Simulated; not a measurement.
Isoelectronic series with 85 electrons, each ion in its NIST ground configuration. Method: Dirac Kohn-Sham, LDA (Slater exchange, Perdew-Wang correlation), spin-unpolarised, spherical densities, point nucleus; open shells fill j = l - 1/2 first; computed with a radial shooting solver on a logarithmic mesh with Libxc functionals. Total energies (hartree) and mean radii <r> (bohr) (* marks an orbital that is empty in some or all of the ions):

\begin{tabular}{lrrrr}
ion & configuration & E (hartree) & 6p3/2* & 6p1/2* \\ \hline
At & [Hg] 6p5 & -22915.6217 & 2.765 & 2.375 \\
Rn+ & [Hg] 6p5 & -23608.6208 & 2.440 & 2.149 \\
Fr2+ & [Hg] 6p5 & -24315.2284 & 2.223 & 1.981 \\
Ra3+ & [Hg] 6p5 & -25035.6121 & 2.059 & 1.848 \\
Ac4+ & [Hg] 6p5 & -25769.9565 & 1.927 & 1.738 \\
Th5+ & [Hg] 6p5 & -26518.4615 & 1.818 & 1.644 \\
Pa6+ & [Hg] 6p5 & -27281.3406 & 1.725 & 1.563 \\
U7+ & [Hg] 6p5 & -28058.8216 & 1.644 & 1.491 \\
Np8+ & [Hg] 5f1 6p4 & -28850.9157 & 1.586 & 1.439 \\
Pu9+ & [Hg] 5f3 6p2 & -29658.1643 & 1.544 & 1.401 \\
Am10+ & [Hg] 5f3 6p2 & -30481.4567 & 1.484 & 1.347 \\
Cm11+ & [Hg] 5f3 6p2 & -31320.4607 & 1.429 & 1.297 \\
Bk12+ & [Hg] 5f3 6p2 & -32175.4819 & 1.379 & 1.251 \\
Cf13+ & [Hg] 5f3 6p2 & -33046.8458 & 1.333 & 1.208 \\
Es14+ & [Hg] 5f4 6p1 & -33934.6012 & 1.296 & 1.174 \\
Fm15+ & [Hg] 5f5 & -34839.6026 & 1.262 & 1.142 \\
Md16+ & [Hg] 5f5 & -35762.4212 & 1.225 & 1.106 \\
\end{tabular}

Run times: 17 timed runs behind this needed 0.14 to 0.18 s of wall time each (median 0.16 s), on one thread (processor not recorded).
